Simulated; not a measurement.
Reaction (formal exchange of groups at the Si–C bond): `C#C[SiH2]CC` + `BC` → `CB[SiH2]CC` + `C#C`

Isolated molecules relaxed with PBE0-D4/def2-TZVP; ΔE leaves out vibrations. CCSD(T)/CBS is the MP2 limit (def2-TZVPP, def2-QZVPP) plus CCSD(T) − MP2 in def2-TZVPP, frozen cores. This one scheme is used for every species. Each species was taken in one conformer, which may not be the lowest.

```tsv
species	HF/def2-QZVPP energy (Eh)
`C#C[SiH2]CC`	-445.10176
`BC`	-65.47124
`CB[SiH2]CC`	-433.68786
`C#C`	-76.85571
```

Task: Work out ΔE.

Result: ΔE = (-433.68786) + (-76.85571) − (-445.10176) − (-65.47124) = 0.02943 Eh = +0.80 eV. CCSD(T)/CBS gives +0.64 eV.

Largest T1 diagnostic among the species: 0.013.

From PBE to PBE0 (25 % exact exchange), in def2-TZVPP and without D4, ΔE moves by +0.04 eV. The D4 term adds −0.03 eV with B3LYP and −0.02 eV with PBE0; it sums over pairs of atoms, weighted by their polarisabilities, and B3LYP, whose exchange is more repulsive, gets the larger term. In def2-TZVPP, CCSD(T) changes the Hartree–Fock value by −0.15 eV (the triples alone add −0.01 eV) and MP2 changes it by −0.05 eV.

B3LYP here is the variant with VWN-RPA as its local correlation; programs differ in this.

Wall-clock times of runs on species here (4 to 16 atoms): PBE0-D4/def2-TZVPP single point (4 runs), 0.4 to 3.2 s each; CCSD(T)/def2-TZVPP single point (4 runs), 1.1 s to 8.6 min each. They ran on 2 to 4 threads of Arm Neoverse V2 or Intel Xeon Platinum 8375C (where recorded). Some hosts were shared, and the program was a development build.
